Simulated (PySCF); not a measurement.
The PySCF input:
```python
from pyscf import gto, scf, dft, solvent

mol = gto.Mole()
mol.atom = '''
    B     0.365949    0.211401    0.042577
    C    -1.017286   -0.348152   -0.237303
    C    -2.111347   -0.803748   -0.450122
    H    -3.067399   -1.201720   -0.635749
    F     0.680906    1.392759   -0.470161
    C     1.445892   -0.550099    0.906559
    H     1.834798    0.096538    1.691454
    H     2.299464   -0.814562    0.283064
    H     1.071682   -1.460096    1.364993
'''
mol.basis = '6-31g*'
mol.charge = 0
mol.spin = 0
mol.verbose = 3
mol.build()

mf = dft.RKS(mol)
mf.xc = 'b3lyp'
mf = mf.PCM()
mf.with_solvent.method = 'IEF-PCM'
mf.with_solvent.eps = 4.7113
mf.with_solvent.r_probe = 0.5
mf.kernel()
mf.analyze()
```

Problem. What is the computed nuclear repulsion energy (B3LYP/6-31G*, IEF-PCM(chloroform) run with PySCF)?

Solution. 133.6623 Eh

Problem. Give the HOMO-LUMO gap at the level B3LYP/6-31G*, IEF-PCM(chloroform).

Solution. 6.51 eV

Problem. Predict the dipole moment from B3LYP/6-31G*, IEF-PCM(chloroform).

Solution. 1.39 D

Problem. What total energy does B3LYP/6-31G*, IEF-PCM(chloroform) give?

Solution. -241.4232 Eh

Problem. Estimate the number of basis functions that B3LYP/6-31G*, IEF-PCM(chloroform) returns for this input.

Solution. 78

Problem. Give the HOMO energy at the level B3LYP/6-31G*, IEF-PCM(chloroform).

Solution. -7.77 eV

Problem. Roughly what does it cost on one core?

Solution. roughly 20 core-seconds.
